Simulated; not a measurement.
Cost and result up the ladder for MgMe(CCH) (C₃H₄Mg) (8 atoms). Total charge 0; singlet. Geometry: PBE-D4/def2-TZVP.

```xyz
8

Mg    0.010    0.002   -0.001
C     1.782    1.084    0.177
H     1.614    2.164    0.041
H     2.526    0.774   -0.573
H     2.243    0.949    1.168
C    -1.723   -1.052   -0.171
C    -2.768   -1.684   -0.275
H    -3.684   -2.237   -0.366
```

The program on 4 threads of Arm Neoverse V1 on a shared host. Times are rough, and most runs start from the orbitals of an earlier one. ωB97M-V/def2-TZVP serves as the yardstick here, not as an exact answer. Differences are given only for rows in sets of like size (and for xTB, whose basis is part of the method), since another set adds its own error. Binding counts from free atoms at the same level (Mg singlet, C triplet, H doublet; other spins of the atoms weren't run), without zero-point energy or a counterpoise term.

HSE06 is defined as in plane-wave codes, on full-range PBE exchange. Correlated methods freeze 4 core orbitals; core or outer-core shells of Mg are correlated, in sets that lack core-valence functions.

Correlated methods converge slowly with the basis.

| level | functions | wall time | binding energy per atom (eV) | difference from ωB97M-V/def2-TZVP (eV) |
| --- | --- | --- | --- | --- |
| HF/STO-3G | 28 | 0.1 s | 3.82 | – |
| PBE-D4/def2-SVP | 80 | 0.5 s | 3.98 | – |
| PBE0-D4/def2-SVP | 80 | 0.5 s | 3.91 | – |
| MP2/def2-TZVP | 149 | 0.75 s | 3.83 | -0.03 |
| PBE-D4/def2-TZVP | 149 | 0.85 s | 3.96 | 0.10 |
| BLYP-D4/def2-TZVP | 149 | 0.95 s | 3.86 | 0.00 |
| PBE0-D4/def2-TZVP | 149 | 1.1 s | 3.88 | 0.02 |
| HSE06-D4/def2-TZVP (with forces) | 149 | 1.5 s | 3.88 | 0.02 |
| r2SCAN0-D4/def2-TZVP | 149 | 1.9 s | 3.82 | -0.04 |
| r2SCANh-D4/def2-TZVP | 149 | 2 s | 3.86 | 0.00 |
| ωB97X-V/def2-TZVP | 149 | 3.3 s | 3.86 | 0.00 |
| B97M-V/def2-TZVP | 149 | 3.6 s | 3.87 | 0.01 |
| ωB97M-V/def2-TZVP | 149 | 3.6 s | 3.86 | 0.00 |
| CCSD(T)/def2-TZVPP | 181 | 32 s | 3.78 | -0.08 |
